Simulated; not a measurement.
Results of a calculation; reference values are marked as such.
Correlation energies from several functionals, in hartree. Species: Lr+ [Rn] 5f14 7s2; Ta44+ [Ar] 3d10 4s1; Si2+ [Ne] 3s2; Bi [Hg] 6p3; Pb2+ [Hg]. Level of theory: non-relativistic Kohn-Sham, PBE, spin-polarised, spherical densities, point nucleus (a radial shooting solver on a logarithmic mesh with Libxc functionals). Every spin shell is full or empty, so the densities are truly spherical. Functionals are evaluated on that one density, not self-consistently.

PW92: Lr+ -11.049; Ta44+ -3.6661; Si2+ -0.96769; Bi -8.6277; Pb2+ -8.4609
VWN5: Lr+ -11.092; Ta44+ -3.6783; Si2+ -0.97232; Bi -8.6630; Pb2+ -8.4953
PZ: Lr+ -11.064; Ta44+ -3.6772; Si2+ -0.96546; Bi -8.6340; Pb2+ -8.4685
Wigner: Lr+ -5.5406; Ta44+ -1.5856; Si2+ -0.62339; Bi -4.4164; Pb2+ -4.3463
Chachiyo: Lr+ -10.939; Ta44+ -3.6421; Si2+ -0.95038; Bi -8.5332; Pb2+ -8.3701
PBEsol: Lr+ -7.4078; Ta44+ -1.9347; Si2+ -0.51358; Bi -5.6973; Pb2+ -5.5713
LYP: Lr+ -5.6814; Ta44+ -1.6356; Si2+ -0.49749; Bi -4.4765; Pb2+ -4.3966
AM05: Lr+ -10.468; Ta44+ -3.4096; Si2+ -0.87136; Bi -8.1365; Pb2+ -7.9778
OP (B88): Lr+ -5.5963; Ta44+ -1.6042; Si2+ -0.47894; Bi -4.3855; Pb2+ -4.3140
TPSS: Lr+ -6.6535; Ta44+ -1.6810; Si2+ -0.43777; Bi -5.0872; Pb2+ -4.9785
SCAN: Lr+ -6.7308; Ta44+ -1.6837; Si2+ -0.43781; Bi -5.1222; Pb2+ -5.0103
r2SCAN: Lr+ -6.7351; Ta44+ -1.6911; Si2+ -0.44158; Bi -5.1400; Pb2+ -5.0262
B95: Lr+ -8.3367; Ta44+ -2.4076; Si2+ -0.51736; Bi -6.3091; Pb2+ -6.1951
Tao-Mo: Lr+ -6.5381; Ta44+ -1.6208; Si2+ -0.39341; Bi -4.9765; Pb2+ -4.8715

Run times: 5 timed runs behind this needed 0.18 to 0.52 s of wall time each (median 0.44 s), on one thread (processor not recorded).
